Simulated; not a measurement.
Results of a calculation; reference values are marked as such.
Hs I, 108 electrons, occupied as [Rn] 5f14 6d(up 3, down 3) 7s2 (spins set by hand, not the high-spin state).

Level of theory: scalar-relativistic Kohn-Sham, PBE, spin-polarised, spherical densities, point nucleus (a radial shooting solver on a logarithmic mesh with Libxc functionals).

Energy parts (hartree):
| part | energy |
|---|---|
| total | -42624.9658 |
| kinetic | 55473.8040 |
| electron-nucleus | -112803.2059 |
| Hartree | 15342.1732 |
| exchange-correlation | -637.7371 |

Orbitals (lengths in bohr, moments of r in powers of bohr; <r^-3> diverges for s and p1/2; r(max) is where P^2 peaks):
orbital  occ.  eigenvalue (hartree)    r(max)       <r^4>  <r^-3>   <1/r>
1s          2             -6437.076  0.005744   7.694e-08       -   173.9
2s          2             -1287.326   0.03662   9.620e-06       -   40.92
2p          6             -985.7071   0.03347  0.00001108   97690   29.84
3s          2             -341.1016    0.1055   0.0003417       -   14.66
3p          6             -260.3287    0.1133   0.0004875   25310   11.65
3d         10             -208.6509   0.09361   0.0003892    2337   10.55
4s          2             -95.19275    0.2340    0.006448       -   6.402
4p          6             -69.08040    0.2598     0.01019    7223   5.268
4d         10             -49.39384    0.2624     0.01241   625.4   4.726
4f         14             -30.55517    0.2220     0.01163   146.3   4.376
5s          2             -23.60161    0.4692     0.09679       -   3.007
5p          6             -15.04075    0.5348      0.1748    1995   2.477
5d         10              -8.01624    0.5904      0.3119   149.8   2.104
6s          2              -3.88002    0.9494       1.915       -   1.327
6p          6              -1.73077     1.160       5.249   353.8   1.009
5f         14              -1.57596    0.6696       1.016   23.36   1.628
7s          2              -0.28579     2.340       121.3       -  0.4571
6d          6              -0.18824     1.595       54.12   12.06  0.6232

The highest occupied level is 6d at -5.122 eV. The density falls to 0.001 e/bohr^3 at r = 4.62 bohr. Summed over all electrons, <r^2> = 83.23 bohr^2, which gives a Langevin (diamagnetic) susceptibility term of -65.9 x 10^-6 cm^3/mol.

Run time: the run behind this took 0.42 s of wall time on one thread (processor not recorded).
